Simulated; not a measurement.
Problem. Species: Es II. Configuration: [Rn] 5f10 6d1 7s1 (not the ground configuration). All-electron calculation, Dirac Kohn-Sham, BLYP, spin-unpolarised, spherical densities, point nucleus; open shells fill j = l - 1/2 first. Program: a radial shooting solver on a logarithmic mesh with Libxc functionals. Some entries of the table are withheld. Estimate them.

| orbital | occ. | eigenvalue (eV) | r(max) (bohr) |
|---|---|---|---|
| 1s1/2 | 2 | -138993.8 | 0.007033 |
| 2s1/2 | 2 | -26716.50 | 0.04315 |
| 2p1/2 | 2 | -25806.65 | 0.03011 |
| 2p3/2 | 4 | -20247.71 | 0.04002 |
| 3s1/2 | 2 | -6904.709 | 0.1224 |
| 3p1/2 | 2 | -6493.985 | 0.1128 |
| 3p3/2 | 4 | -5188.369 | 0.1323 |
| 3d3/2 | 4 | -4563.097 | 0.1011 |
| 3d5/2 | 6 | -4310.786 | 0.1062 |
| 4s1/2 | 2 | -1839.143 | 0.2716 |
| 4p1/2 | 2 | -1650.750 | (1) |
| 4p3/2 | 4 | -1297.918 | (2) |
| 4d3/2 | 4 | -1006.163 | 0.2906 |
| 4d5/2 | 6 | -943.3079 | 0.3008 |
| 4f5/2 | 6 | -558.8485 | 0.2515 |
| 4f7/2 | 8 | -541.5041 | 0.2559 |
| 5s1/2 | 2 | -428.9831 | 0.5536 |
| 5p1/2 | 2 | -352.0359 | 0.5657 |
| 5p3/2 | 4 | -261.3233 | 0.6395 |
| 5d3/2 | 4 | -150.1078 | 0.6781 |
| 5d5/2 | 6 | -136.6540 | 0.7012 |
| 6s1/2 | 2 | -67.9133 | 1.159 |
| 6p1/2 | 2 | -44.9535 | 1.256 |
| 6p3/2 | 4 | -30.5645 | 1.468 |
| 5f5/2 | 6 | -15.8590 | 0.8353 |
| 5f7/2 | 4 | -13.9834 | 0.8527 |
| 7s1/2 | 1 | -10.2648 | 2.975 |
| 6d3/2 | 1 | -7.9457 | (3) |
| 6d5/2 | 0 | -7.2128 | (4) |

Solution. 
(1) 4p1/2 r(max) (bohr): 0.2670
(2) 4p3/2 r(max) (bohr): 0.3039
(3) 6d3/2 r(max) (bohr): 2.061
(4) 6d5/2 r(max) (bohr): 2.199

The calculation behind this took 0.18 s (wall time) on one thread (processor not recorded).
